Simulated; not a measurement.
Computed with an electronic-structure code on PBE0-D4/def2-TZVP structures; ΔE is electronic, products minus reactants. CCSD(T)/CBS is the MP2 limit (def2-TZVPP, def2-QZVPP) plus CCSD(T) − MP2 in def2-TZVPP, frozen cores. Functionals use def2-TZVPP. Each species was taken in one conformer, which may not be the lowest.

`[BH2][AlH][CH2][SiH3]` + CH₃NH₂ → `BNC` + `[AlH2][CH2][SiH3]`  (cleavage of the B–Al bond)

`[BH2][AlH][CH2][SiH3]`:

```xyz
12

B     2.626    0.424   -0.172
Al    0.677    1.118    0.283
C    -0.910    0.370   -0.589
Si   -1.595   -1.125    0.291
H     3.140   -0.497    0.403
H     3.316    0.915   -1.024
H     0.453    2.257    1.378
H    -0.679    0.075   -1.618
H    -1.695    1.134   -0.622
H    -1.898   -0.802    1.714
H    -0.592   -2.227    0.289
H    -2.844   -1.643   -0.334
```

CH₃NH₂:

Cartesian coordinates in Å:
```
C 0.039 -0.566 0.037
N 0.242 0.857 -0.178
H -0.938 -0.843 0.461
H 0.813 -0.945 0.708
H 0.152 -1.095 -0.912
H 0.152 1.366 0.691
H -0.459 1.227 -0.807
```

`BNC`:

```xyz
9

B    -0.733    0.300    1.165
N    -0.500   -0.056   -0.151
C     0.784   -0.197   -0.798
H     0.203    0.523    1.879
H    -1.864    0.374    1.551
H    -1.285   -0.245   -0.756
H     1.570    0.023   -0.076
H     0.935   -1.215   -1.173
H     0.888    0.493   -1.641
```

`[AlH2][CH2][SiH3]`:

Z-matrix (Å, degrees):
```
C
Si 1 1.866
Al 1 1.948 2 113.8
H 1 1.096 2 107.7 3 121.8
H 1 1.096 2 107.7 3 -121.7
H 2 1.489 1 112.7 3 180.0
H 2 1.490 1 110.3 3 59.2
H 2 1.490 1 110.3 3 -59.3
H 3 1.587 1 119.9 2 89.7
H 3 1.587 1 119.9 2 -89.6
```

```csv
level,ΔE (eV)
r2SCAN-D4,-1.99
ωB97X-V,-1.94
B2PLYP,-2.02
PBE0,-1.93
MP2/def2-SVP,-2.23
SCS-MP2/def2-TZVPP,-2.01
SCS-MP2/def2-QZVPP,-2.00
CCSD/CBS(def2),-1.92
```

(1) What does CCSD(T)/CBS give? (Estimate.)

Largest T1 diagnostic among the species: 0.012.

## Answers

(1) The program gave: -1.94 eV. The listed levels differ from it by -0.05, 0.00, -0.08, 0.01, -0.29, -0.07, -0.06, 0.02 eV.

Leaving LDA and LC-ωPBE aside and taking each functional with its dispersion term where it has one, the values, not all of them listed here, spread over 0.12 eV, from CAM-B3LYP-D4 to revPBE-D4. LDA lies −0.20 eV from PBE without D4. At CCSD(T), def2-SVP lies −0.21 eV from the extrapolated value and def2-TZVPP −0.01 eV.

CCSD(T)/CBS has its own doubt, a few kJ/mol and more with outer-core shells, so smaller differences from it don't rank the levels.

Wall-clock times of runs on species here (7 to 12 atoms): CCSD(T)/def2-SVP single point (4 runs), 0.6 to 3.8 s each; PBE-D4/def2-TZVPP single point (4 runs), 0.9 to 3.9 s each; LC-wPBE/def2-TZVPP single point (3 runs), 0.85 to 4 s each; r2SCAN-D4/def2-TZVPP single point (4 runs), 1.5 to 7.5 s each; MP2/def2-QZVPP single point (4 runs), 4.6 to 33 s each; PBE0-D4/def2-TZVP vibrational analysis (4 runs), 25 s to 3.5 min each. They ran on 2 to 4 threads of Arm Neoverse V2 or Intel Xeon 6975P-C (where recorded). Some hosts were shared with other jobs. The program was a development build.
